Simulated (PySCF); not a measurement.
Structure problem from calculated spectra and properties.

Formula: C6H7NO2S.

| Property | Result |
| --- | --- |
| Rotational structure | rotational constants A, B, C: 2.554, 0.831, 0.732 GHz [PBE0-D3(BJ)/def2-SVP] |
| Polarisability | 100.7 au [PBE0/def2-SVPD] |
| 1H NMR | chemical shifts (computed TMS as zero) by class: 9.19 (1 H), 8.94 (1 H), 8.28 (1 H), 7.37 (1 H), 2.64 (3 H) ppm [GIAO CAM-B3LYP/pcSseg-1] |
| Valence photoelectron | vertical ionisation energy: 9.77 eV [ΔSCF PBE0/def2-SVPD] |
| NMR, other nuclei | isotropic shieldings of nuclei other than C and H, by class: -107 (1 N), 126 (2 O), 190 (1 S) ppm [GIAO CAM-B3LYP/pcSseg-1] |
| 13C NMR | chemical shifts (computed TMS as zero) by class: 164.0 (1 C), 159.6 (1 C), 147.6 (1 C), 145.7 (1 C), 131.0 (1 C), 51.3 (1 C) ppm [GIAO CAM-B3LYP/pcSseg-1] |
| Dipole | 4.69 D [PBE0/def2-SVPD] |
| UV, strongest line | among the 10 lowest singlet transitions: S10 at 6.89 eV (180 nm, f = 0.059) [TDDFT PBE0/def2-SVPD] |

The electronic properties come from PySCF, for the isolated species, density fitting. Levels stand in brackets. One conformer (not necessarily the lowest) at the PBE0-D3(BJ)/def2-SVP geometry, without solvent, vibrations or thermal averaging. NMR values are class means; diastereotopic atoms form classes of their own.

Q: Give a SMILES that accounts for the data.

A: Numbering: `[CH3:1][S:2](=[O:3])(=[O:4])[c:5]1[cH:6][cH:7][cH:8][n:9][cH:10]1`. 6 carbons fall into 6 classes; from least to most shielded: aromatic CH next to a ring nitrogen [C8] (164.0 ppm), aromatic CH next to a ring nitrogen [C10] (159.6 ppm), substituted aromatic carbon [C5] (147.6 ppm), aromatic CH carbon [C6] (145.7 ppm), aromatic CH carbon [C7] (131.0 ppm), S-methyl carbon [C1] (51.3 ppm). Hydrogen classes from least to most shielded: 1 H on an aromatic CH next to a ring nitrogen, C10 (9.19 ppm), 1 H on an aromatic CH next to a ring nitrogen, C8 (8.94 ppm), 1 H on an aromatic CH carbon, C6 (8.28 ppm), 1 H on an aromatic CH carbon, C7 (7.37 ppm), 3 H on an S-methyl carbon, C1 (2.64 ppm, a mean of values up to 0.7 ppm apart in this geometry). The other shieldings belong to: -107 ppm, pyridine-type nitrogen [N9]; 126 ppm, sulfonyl oxygen [O3/O4]; 190 ppm, sulfonyl sulfur [S2]. The first electron is taken from the HOMO, whose largest Löwdin shares are 0.52 on the pyridine-type nitrogen, 0.09 on each of 2 atoms of one kind (aromatic CH next to a ring nitrogen) and 0.06 on the substituted aromatic carbon. The optimised geometry has point group C1 and is an asymmetric top. Structure: `CS(=O)(=O)C1=CC=CN=C1`. The assignments are read from this structure; whether some other isomer fits the data as well wasn't checked.

Conformer computed: `[CH3:1][S:2](=[O:3])(=[O:4])[c:5]1[cH:6][cH:7][cH:8][n:9][cH:10]1`: C1–S2–C5–C6 95°.

Wall time of the runs with 17 atoms in the input: CAM-B3LYP/pcSseg-1 NMR shielding, 84 s; PBE0-D3(BJ)/def2-SVP geometry optimisation, 3.8 min; TDDFT PBE0/def2-SVPD, 15 min. They ran on one thread (processor not recorded). The times give a sense of scale, and aren't a controlled comparison.
